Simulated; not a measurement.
Species: the protactinium ion Pa73+. Configuration: [Ar].

Calculated with a radial shooting solver on a logarithmic mesh with Libxc functionals: scalar-relativistic Kohn-Sham, SCAN, spin-polarised, spherical densities, finite nucleus; meta-GGA in the generalised Kohn-Sham scheme; Fermi nuclear charge, rms radius 5.6995 fm.

Energy parts (eV):
part                       energy
total                  -564518.52
kinetic                 685936.00
electron-nucleus      -1296506.55
Hartree                  52405.81
exchange-correlation     -6353.77

Orbitals (lengths in bohr, moments of r in powers of bohr; <r^-3> diverges for s and p1/2):
orbital  occ.  eigenvalue (eV)      <r>  <r^-3>
1s          2        -119285.0  0.01387       -
2s          2        -27184.29  0.05780       -
2p          6        -23708.32  0.05356   46160
3s          2        -10670.89   0.1420       -
3p          6        -9667.291   0.1433   12930

The highest occupied level is 3p at -9667.3 eV. For comparison, the ionisation energy in NIST's Atomic Spectra Database is 9460 eV (theoretical). In exact Kohn-Sham theory the highest level is minus the ionisation energy, but local and semilocal functionals leave it too shallow, through self-interaction and a potential that decays too fast; potentials with the right tail come closer. The density falls to 0.001 e/bohr^3 at r = 0.47 bohr. Summed over all electrons, <r^2> = 0.2182 bohr^2, which gives a Langevin (diamagnetic) susceptibility term of -0.173 x 10^-6 cm^3/mol.

Beside tabulated values, note that scalar-relativistic runs lack spin-orbit coupling.

The run behind this took 0.1 s (wall time) on one thread (processor not recorded).
